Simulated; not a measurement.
Coulomb parameter of the 5f shell of the berkelium ion Bk3+ in the model configuration [Rn] 5f7 7s1, as a second difference U = [E(n + 1) + E(n - 1) - 2 E(n)] / (1)^2 with all orbitals relaxed. "Bare": the charge of the atom changes with n. "Screened": the 7s shell takes up the change at fixed total charge, which measures U(5f,5f) + U(7s,7s) - 2 U(5f,7s). Method: Dirac Kohn-Sham, BLYP, spin-unpolarised, spherical densities, point nucleus; open shells are shared between the two j in proportion to 2j + 1; computed with a radial shooting solver on a logarithmic mesh with Libxc functionals.

case,configuration,E - E(n) (eV)
start,[Rn] 5f7 7s1,0.000
bare +1,[Rn] 5f8 7s1,-30.014
bare -1,[Rn] 5f6 7s1,45.546
screened +1,[Rn] 5f8,-9.630
screened -1,[Rn] 5f6 7s2,14.310

U(bare) = 15.532 eV, U(screened by 7s) = 4.681 eV.

Run times: 5 timed runs behind this took 0.32 to 0.33 s of wall time each (median 0.32 s), on one thread (processor not recorded).
